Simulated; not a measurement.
Reactions of `BN[SiH](C)Cl`.

Program: an electronic-structure code. Geometries: PBE0-D4/def2-TZVP. ΔE: electronic, gas phase. CBS: MP2 limit from def2 TZ/QZ plus the TZ coupled-cluster correction, frozen cores. This one scheme is used for every species. Functionals use def2-TZVPP. For Br outer-core shells are correlated without core-valence functions, which leaves a few kJ/mol of doubt a bond. Scalar relativity is left out up to krypton. Each species was taken in one conformer, which may not be the lowest.

```
                                                                       reaction  r2SCAN-D4 (kJ/mol)  PBE0-D4 (kJ/mol)
                                   `BN[SiH](C)Cl` + HCl → `C[SiH](Cl)Cl` + `BN`                 -55               -54
                          `BN[SiH](C)Cl` + silanol → `C[SiH](Cl)[SiH2]O` + `BN`                  54                45
              `BN[SiH](C)Cl` + `C#C[SiH](F)F` → `C#C[SiH](C)Cl` + `BN[SiH](F)F`                 -10               -10
`BN[SiH](C)Cl` + `[F][Al]([SiH3])[Cl]` → `C[SiH](Cl)[Al]([F])[Cl]` + `BN[SiH3]`                  30                28
             `BN[SiH](C)Cl` + `CC1C[SiH2]1` → `BN[SiH2]C` + `C[C@H]1C[Si@H]1Cl`                  21                20
                  `BN[SiH](C)Cl` + `O[SiH](O)F` → `BO[SiH](O)F` + `C[SiH](N)Cl`                   5                 7
         `BN[SiH](C)Cl` + `[OH][AlH][CH2]S` → `B[O][AlH][CH2]S` + `C[SiH](N)Cl`                  -6                -4
                `BN[SiH](C)Cl` + `C[SiH](O)Br` → `BO[SiH](C)Br` + `C[SiH](N)Cl`                  -1                 1
                                `BN[SiH](C)Cl` + `C=N` → `C=N[SiH](C)Cl` + `BN`                  -6                -5
                       `BN[SiH](C)Cl` + `CO[SiH3]` → `BN[SiH2]Cl` + `CO[SiH2]C`                   7                 6
```

Give the CCSD(T)/CBS values in the same order. (An estimate is asked.)

The calculation gave: -48, 62, -10, 28, 20, 5, -4, -2, 0, 6 kJ/mol.

Largest T1 diagnostic: 0.013, for `B[O][AlH][CH2]S`.

Wall times of runs on species here (2 to 12 atoms): PBE0-D4/def2-TZVPP single point (27 runs), 0.2 to 5.5 s each on 2 to 4 threads; r2SCAN-D4/def2-TZVPP single point (27 runs), 0.6 to 8 s each on 2 to 4 threads; CCSD(T)/def2-TZVPP single point (27 runs), 0.25 s to 9.5 min each on 2 to 4 threads, plus one NVIDIA H100 GPU for 3 of the runs; PBE0-D4/def2-TZVP vibrational analysis (21 runs), 1.5 s to 3.8 min each on 2 to 4 threads, plus one NVIDIA H100 GPU for one of the runs. They ran on various AMD EPYC, Arm Neoverse and Intel Xeon processors (where recorded). Some hosts and some GPUs were shared with other jobs. The program was a development build.
